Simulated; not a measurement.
All-electron atom: Pu3+ in [Rn] 5f5.

Method: scalar-relativistic Kohn-Sham, PBE, spin-unpolarised, spherical densities, finite nucleus; Fermi nuclear charge, rms radius 5.8948 fm; computed with a radial shooting solver on a logarithmic mesh with Libxc functionals.

Energy parts (eV):
part                       energy
total                  -804033.82
kinetic                 952840.20
electron-nucleus      -2039594.05
Hartree                 296046.44
exchange-correlation    -13326.41

Orbitals (lengths in bohr, moments of r in powers of bohr; <r^-3> diverges for s and p1/2; r(90%) holds 90 % of the orbital's charge):
[
 {"orbital": "1s", "occ.": "2", "eigenvalue (eV)": "-122202.1", "<r^-3>": "-", "<r>": "0.01323", "r(90%)": "0.0245"},
 {"orbital": "2s", "occ.": "2", "eigenvalue (eV)": "-23062.10", "<r^-3>": "-", "<r>": "0.05549", "r(90%)": "0.0868"},
 {"orbital": "2p", "occ.": "6", "eigenvalue (eV)": "-19033.20", "<r^-3>": "52070", "<r>": "0.05199", "r(90%)": "0.0851"},
 {"orbital": "3s", "occ.": "2", "eigenvalue (eV)": "-5883.488", "<r^-3>": "-", "<r>": "0.1432", "r(90%)": "0.210"},
 {"orbital": "3p", "occ.": "6", "eigenvalue (eV)": "-4770.260", "<r^-3>": "12740", "<r>": "0.1479", "r(90%)": "0.221"},
 {"orbital": "3d", "occ.": "10", "eigenvalue (eV)": "-3832.614", "<r^-3>": "1388", "<r>": "0.1347", "r(90%)": "0.208"},
 {"orbital": "4s", "occ.": "2", "eigenvalue (eV)": "-1537.479", "<r^-3>": "-", "<r>": "0.3094", "r(90%)": "0.442"},
 {"orbital": "4p", "occ.": "6", "eigenvalue (eV)": "-1173.911", "<r^-3>": "3387", "<r>": "0.3340", "r(90%)": "0.482"},
 {"orbital": "4d", "occ.": "10", "eigenvalue (eV)": "-817.8309", "<r^-3>": "337.9", "<r>": "0.3462", "r(90%)": "0.511"},
 {"orbital": "4f", "occ.": "14", "eigenvalue (eV)": "-444.4753", "<r^-3>": "76.24", "<r>": "0.3404", "r(90%)": "0.526"},
 {"orbital": "5s", "occ.": "2", "eigenvalue (eV)": "-364.5095", "<r^-3>": "-", "<r>": "0.6394", "r(90%)": "0.901"},
 {"orbital": "5p", "occ.": "6", "eigenvalue (eV)": "-250.7934", "<r^-3>": "821.7", "<r>": "0.7204", "r(90%)": "1.02"},
 {"orbital": "5d", "occ.": "10", "eigenvalue (eV)": "-133.5776", "<r^-3>": "67.46", "<r>": "0.8413", "r(90%)": "1.22"},
 {"orbital": "5f", "occ.": "5", "eigenvalue (eV)": "-28.3541", "<r^-3>": "7.165", "<r>": "1.292", "r(90%)": "2.06"},
 {"orbital": "6s", "occ.": "2", "eigenvalue (eV)": "-75.2396", "<r^-3>": "-", "<r>": "1.400", "r(90%)": "1.98"},
 {"orbital": "6p", "occ.": "6", "eigenvalue (eV)": "-47.7223", "<r^-3>": "135.5", "<r>": "1.711", "r(90%)": "2.45"}
]

The highest occupied level is 5f at -28.354 eV. For comparison, the ionisation energy in NIST's Atomic Spectra Database is 35.0 eV (semi-empirical). In exact Kohn-Sham theory the highest level is minus the ionisation energy, but local and semilocal functionals leave it too shallow, through self-interaction and a potential that decays too fast; potentials with the right tail come closer. The density falls to 0.001 e/bohr^3 at r = 3.52 bohr. The electron density at the nucleus is 8.026e+06 e/bohr^3 (large components only). Summed over all electrons, <r^2> = 51.28 bohr^2, which gives a Langevin (diamagnetic) susceptibility term of -40.6 x 10^-6 cm^3/mol.

Beside tabulated values, note that spin-unpolarised runs miss the spin-polarisation part of the exchange energy of open shells, and scalar-relativistic runs lack spin-orbit coupling.

The calculation behind this needed 0.23 s on one thread (processor not recorded).
